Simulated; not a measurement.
Reaction (cleavage of the Si–Ge bond): `[GeH3][SiH]1CN1` + PH₃ → `P[SiH]1CN1` + GeH₄

Computed with an electronic-structure code on PBE0-D4/def2-TZVP structures; ΔE is electronic, products minus reactants. CCSD(T)/CBS is the MP2 limit (def2-TZVPP, def2-QZVPP) plus CCSD(T) − MP2 in def2-TZVPP, frozen cores. This one scheme is used for every species. DFT in def2-TZVPP. For Ge outer-core shells are correlated without core-valence functions, which leaves a few kJ/mol of doubt a bond. Scalar relativity is left out up to krypton. One conformer a species, not always the lowest.

| level | ΔE (kJ/mol) |
| --- | --- |
| r2SCAN-D4 | -6.2 |
| HF/def2-TZVPP | -5.9 |

Problem. What does CCSD(T)/CBS give? (Best estimate.)

Solution. The calculation gave: -3.7 kJ/mol. The listed levels differ from it by -2.5, -2.2 kJ/mol.

Largest T1 diagnostic among the species: 0.014.

CCSD(T)/CBS has its own doubt, a few kJ/mol and more with outer-core shells, so smaller differences from it don't rank the levels.

Wall times of runs on species here (4 to 11 atoms): PBE0-D4/def2-TZVPP single point (4 runs), 0.65 to 4.2 s each; CCSD(T)/def2-TZVPP single point (4 runs), 1 s to 3 min each. They ran on 2 to 4 threads of Arm Neoverse V1 (where recorded). Some hosts were shared, and the program was a development build.
